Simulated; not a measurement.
Relaxation of H10O4Si4 (18 atoms, charge 0, multiplicity 1), to a largest force component of 0.02 eV/Å in at most 40 steps.

The calculation used an electronic-structure code, RHF/STO-3G.

```xyz
18
Properties=species:S:1:pos:R:3
Si 0.000 0.000 0.000
O 0.000 0.000 1.680
H -0.909 -0.281 2.017
O 1.584 0.000 -0.559
Si 2.491 -1.376 -0.887
H 1.660 -2.352 -1.586
H 3.632 -1.020 -1.725
H 2.969 -1.954 0.366
O -0.791 1.371 -0.559
Si -2.400 1.426 -1.040
H -3.212 0.642 -0.114
H -2.862 2.811 -1.038
H -2.527 0.874 -2.385
O -0.791 -1.371 -0.559
Si -1.673 -2.433 0.398
H -1.263 -2.287 1.792
H -3.096 -2.132 0.276
H -1.426 -3.804 -0.040
```

Where does it end, and by what steps?

The run ended unconverged. The force dipped under the threshold on the way, but the program's further checks kept it going. Limits of this set-up: minimal basis. After 39 steps the energy has fallen by 0.827 eV; H11 moved furthest, 2.21 Å.

```json
{"step": "0", "energy less start (eV)": "0.0000", "largest force component (eV/Å)": "1.468", "accepted": "yes"}
{"step": "2", "energy less start (eV)": "-0.5291", "largest force component (eV/Å)": "0.503", "accepted": "yes"}
{"step": "4", "energy less start (eV)": "-0.6221", "largest force component (eV/Å)": "0.871", "accepted": "yes"}
{"step": "6", "energy less start (eV)": "-0.7112", "largest force component (eV/Å)": "0.200", "accepted": "yes"}
{"step": "8", "energy less start (eV)": "-0.7429", "largest force component (eV/Å)": "0.385", "accepted": "yes"}
{"step": "10", "energy less start (eV)": "-0.7596", "largest force component (eV/Å)": "0.791", "accepted": "no"}
{"step": "12", "energy less start (eV)": "-0.7777", "largest force component (eV/Å)": "0.109", "accepted": "yes"}
{"step": "14", "energy less start (eV)": "-0.7900", "largest force component (eV/Å)": "0.189", "accepted": "yes"}
{"step": "16", "energy less start (eV)": "-0.8083", "largest force component (eV/Å)": "0.165", "accepted": "yes"}
{"step": "18", "energy less start (eV)": "-0.8153", "largest force component (eV/Å)": "0.038", "accepted": "yes"}
{"step": "20", "energy less start (eV)": "-0.8188", "largest force component (eV/Å)": "0.101", "accepted": "yes"}
{"step": "22", "energy less start (eV)": "-0.8215", "largest force component (eV/Å)": "0.038", "accepted": "yes"}
{"step": "24", "energy less start (eV)": "-0.8230", "largest force component (eV/Å)": "0.045", "accepted": "yes"}
{"step": "26", "energy less start (eV)": "-0.8239", "largest force component (eV/Å)": "0.057", "accepted": "yes"}
{"step": "28", "energy less start (eV)": "-0.8245", "largest force component (eV/Å)": "0.031", "accepted": "yes"}
{"step": "30", "energy less start (eV)": "-0.8250", "largest force component (eV/Å)": "0.062", "accepted": "yes"}
{"step": "32", "energy less start (eV)": "-0.8253", "largest force component (eV/Å)": "0.016", "accepted": "yes"}
{"step": "34", "energy less start (eV)": "-0.8257", "largest force component (eV/Å)": "0.039", "accepted": "yes"}
{"step": "36", "energy less start (eV)": "-0.8264", "largest force component (eV/Å)": "0.059", "accepted": "yes"}
{"step": "38", "energy less start (eV)": "-0.8270", "largest force component (eV/Å)": "0.077", "accepted": "yes"}
{"step": "39", "energy less start (eV)": "-0.8274", "largest force component (eV/Å)": "0.076", "accepted": "yes"}
```

```xyz
18
Properties=species:S:1:pos:R:3
Si -0.362 -0.269 0.328
O -0.095 -0.222 1.959
H -0.246 0.688 2.294
O 0.988 -0.020 -0.524
Si 2.029 -1.108 -1.195
H 1.469 -1.689 -2.369
H 3.223 -0.417 -1.546
H 2.350 -2.152 -0.280
O -1.430 0.895 -0.015
Si -1.933 1.498 -1.465
H -2.594 0.488 -2.229
H -2.843 2.564 -1.206
H -0.835 1.995 -2.231
O -0.907 -1.751 -0.025
Si -1.683 -2.847 0.933
H -0.782 -3.441 1.864
H -2.749 -2.236 1.654
H -2.216 -3.862 0.091
```

The run took 2 min on 1 thread of Arm Neoverse V1 (shared host), peak memory 0.17 GiB.
